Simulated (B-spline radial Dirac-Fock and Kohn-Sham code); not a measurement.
# The M5-N45N45 Auger spectrum of Cm³⁺

System: the Cm³⁺ ion in the configuration [Rn] 5f7.

Input of the calculation (task.json; shells as n, l, electrons):

```json
{"items": [{
  "Z": 96,
  "q": 3,
  "cfg": [[1, 0, 2], [2, 0, 2], [2, 1, 6], [3, 0, 2], [3, 1, 6], [3, 2, 10], [4, 0, 2], [4, 1, 6], [4, 2, 10], [4, 3, 14], [5, 0, 2], [5, 1, 6], [5, 2, 10], [5, 3, 7], [6, 0, 2], [6, 1, 6]],
  "A": 247,
  "rrms": 5.8153,
  "do": ["binding", "quiet", "double"]
}]}
```

Launch: `python xray_run.py task.json out`

The computed values come from a radial B-spline solver: ΔSCF Dirac-Fock with Breit, self-energy and vacuum polarisation, finite nucleus, configuration average. The two-hole levels come from diagonalising the Coulomb interaction among the jj configurations; intensities are independent-particle Coulomb rates. Kinetic energies are from the vacuum level. No correlation. Open outer shells are spectators and are not coupled to the holes.

```csv
kinetic energy (eV),J,leading jj holes (weight),leading LS term (weight),intensity (%)
2078.4,0,N4N4 (0.99),³P0 (0.52),0.2
2091.0,2,N4N4 (1.00),³F2 (0.62),0.5
2139.4,4,N4N5 (1.00),¹G4 (0.85),21.4
2140.3,1,N4N5 (1.00),³P1 (1.00),6.4
2142.4,2,N4N5 (1.00),³P2 (0.51),9.9
2147.4,3,N4N5 (1.00),³F3 (1.00),10.4
2184.8,0,N5N5 (0.99),¹S0 (0.52),5.6
2195.3,2,N5N5 (1.00),¹D2 (0.49),18.9
2199.8,4,N5N5 (1.00),³F4 (0.85),26.7
```

The strongest line, by its leading LS label ³F4, lies at 2199.8 eV. The mean weight of the leading component is 1.00 in jj and 0.71 in LS coupling, so jj labels describe these levels better.
